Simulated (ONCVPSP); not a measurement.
bromine: ONCV pseudisation with PBEsol, scalar-relativistic reference atom.

ONCVPSP 4.0.1 input, shortened (lines: element, Z, core and valence counts, functional; n l f; lmax; l rc ep ncon nbas qcut; lloc lpopt rc5 dvloc0; l nproj debl; icmod fcfact rcfact), PBEsol, scalar-relativistic:

```
  Br 35.00    6    2  -116133      upf
    1    0    2.00
    2    0    2.00
    2    1    6.00
    3    0    2.00
    3    1    6.00
    3    2   10.00
    4    0    2.00
    4    1    5.00
    2
    0    1.20    0.00    5    9    4.20
    1    1.20    0.00    4    7    6.70
    2    0.90    0.14    4    8   11.80
    4    5    0.65    3.00
    0    2    1.30
    1    2    3.10
    2    2    2.50
    3    4.75    1.30
```

All-electron outer shells of the reference configuration (PBEsol, scalar-relativistic, ld1.x):

| shell | level (eV) | outermost node (bohr) | outermost maximum (bohr) |
| --- | --- | --- | --- |
| 3p | -173.26 | 0.21 | 0.48 |
| 3d | -66.71 | – | 0.43 |
| 4s | -20.13 | 0.67 | 1.41 |
| 4p | -7.85 | 0.70 | 1.66 |

Task: Is a potential produced?

Result: No. ONCVPSP 4.0.1 stopped with "ERROR pspot: first pseudo wave function has node, program will stop": the optimised pseudo-wave of the first projector has a node, so the radial equation cannot be inverted for a potential. It happened in the d channel.

The ONCVPSP run behind this lasted 2.4 s of wall time on one thread (processor not recorded).
